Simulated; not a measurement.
Problem. All-electron atom: Po in [Hg] 6p3 7f1 (not the ground configuration). All-electron calculation, scalar-relativistic Kohn-Sham, PBE, spin-unpolarised, spherical densities, point nucleus. Program: a radial shooting solver on a logarithmic mesh with Libxc functionals. Some entries of the table are withheld. Estimate them.

orbital,occ.,eigenvalue (eV),<r> (bohr),<r^2> (bohr^2)
1s,2,-93298.33,0.01553,0.0003351
2s,2,(1),0.06536,0.005070
2p,6,(2),0.05968,0.004359
3s,2,-4094.067,0.1687,(3)
3p,6,-3388.349,0.1711,0.03395
3d,10,-2691.857,0.1551,0.02815
4s,2,-958.1035,0.3700,0.1544
4p,6,-727.0079,0.3954,(4)
4d,10,-466.6427,0.4143,0.1979
4f,14,-180.8422,0.4290,0.2190
5s,2,-179.6004,0.8092,0.7329
5p,6,-113.8758,0.9207,0.9543
5d,10,-40.8809,1.172,1.582
6s,2,-24.0928,2.015,(5)
6p,3,-12.0832,2.627,7.837
7f,1,-0.2881,42.93,(6)

Solution. 
(1) 2s eigenvalue (eV): -16844.70
(2) 2p eigenvalue (eV): -14364.91
(3) 3s <r^2> (bohr^2): 0.03256
(4) 4p <r^2> (bohr^2): 0.1775
(5) 6s <r^2> (bohr^2): 4.567
(6) 7f <r^2> (bohr^2): 2097

Run time: the run behind this took 0.33 s (wall time) on one thread (processor not recorded).
